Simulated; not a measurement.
The numbers below are computed, except where a source is named.
At51+, configuration [Ar] 3d10 4s2 4p4.

Level of theory: Dirac Kohn-Sham, relativistic LDA (MacDonald-Vosko exchange, VWN5 correlation), spin-unpolarised, spherical densities, finite nucleus; open shells fill j = l - 1/2 first; Fermi nuclear charge, rms radius 5.5391 fm (a radial shooting solver on a logarithmic mesh with Libxc functionals).

Energy parts (hartree):
part                       energy
total                 -20925.3299
kinetic                24890.4823
electron-nucleus      -49498.9206
Hartree                 3927.0821
exchange-correlation    -243.9737

Orbitals (lengths in bohr, moments of r in powers of bohr; r(90%) holds 90 % of the orbital's charge):
orbital  occ.  eigenvalue (hartree)  r(90%)       <r^4>  <1/r>
1s1/2       2             -3590.699  0.0282   3.011e-07  106.6
2s1/2       2             -733.2010   0.100  0.00004209  26.57
2p1/2       2             -709.9513  0.0874  0.00002454  26.52
2p3/2       4             -615.5779  0.0996  0.00004103  20.77
3s1/2       2             -250.4473   0.240    0.001411  9.903
3p1/2       2             -240.1040   0.232    0.001201  9.816
3p3/2       4             -217.9991   0.253    0.001715  8.306
3d3/2       4             -201.4799   0.226    0.001079  8.196
3d5/2       6             -196.7378   0.232    0.001197  7.868
4s1/2       2             -120.1118   0.462     0.01994  4.781
4p1/2       2             -115.5669   0.460     0.01933  4.710
4p3/2       2             -108.1223   0.490     0.02507  4.188
4d3/2       0             -101.0767   0.479     0.02240  4.077
4d5/2       0             -99.47722   0.487     0.02399  3.964
5s1/2       0             -70.27658   0.762      0.1523  2.800

The highest occupied level is 4p3/2 at -2942.2 eV. The electron density at the nucleus is 3.453e+06 e/bohr^3. The density falls to 0.001 e/bohr^3 at r = 0.85 bohr. For comparison, the ionisation energy in NIST's Atomic Spectra Database is 2977 eV (theoretical). In exact Kohn-Sham theory the highest level is minus the ionisation energy, but local and semilocal functionals leave it too shallow, through self-interaction and a potential that decays too fast; potentials with the right tail come closer.

Beside tabulated values, note that spin-unpolarised runs miss the spin-polarisation part of the exchange energy of open shells.

The run behind this took 0.07 s of wall time on one thread (processor not recorded).
